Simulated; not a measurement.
All-electron atom: Tm9+ in [Kr] 4d10 4f(5/2: 6, 7/2: 3) 5s2 5p(1/2: 1, 3/2: 2) (not the ground configuration). All-electron calculation, Dirac Kohn-Sham, BLYP, spin-unpolarised, spherical densities, finite nucleus; Fermi nuclear charge, rms radius 5.2256 fm. Program: a radial shooting solver on a logarithmic mesh with Libxc functionals.

Normalised radial functions P(r) = r R(r) (large component), r in bohr:

r	4f7/2	5p3/2
0.002481	0.0000	0.0054
0.003256	0.0000	0.0088
0.004274	0.0000	0.0144
0.00561	0.0000	0.0233
0.007364	0.0000	0.0371
0.009666	0.0000	0.0578
0.01269	0.0001	0.0878
0.01665	0.0003	0.1287
0.02186	0.0009	0.1795
0.02869	0.0024	0.2338
0.03766	0.0063	0.2754
0.04943	0.0155	0.2759
0.06489	0.0364	0.2006
0.08517	0.0808	0.0295
0.1118	0.1667	-0.2040
0.1467	0.3159	-0.3839
0.1926	0.5409	-0.3463
0.2528	0.8231	-0.0187
0.3318	1.0947	0.4219
0.4356	1.2542	0.5921
0.5717	1.2228	0.2381
0.7504	1.0104	-0.4556
0.985	0.6985	-0.9971
1.293	0.3880	-1.0303
1.697	0.1607	-0.6498
2.228	0.0449	-0.2485
2.924	0.0073	-0.0521
3.838	0.0006	-0.0049

4f7/2: eigenvalue -164.40 eV, 0 radial nodes, <r> = 0.642 bohr, 90 % of the charge inside 1.04 bohr. 5p3/2: eigenvalue -158.58 eV, 3 radial nodes at r = 0.0884, 0.256, 0.632 bohr, <r> = 1.23 bohr, 90 % of the charge inside 1.74 bohr.

Run time: the calculation behind this needed 0.2 s of wall time on one thread (processor not recorded).
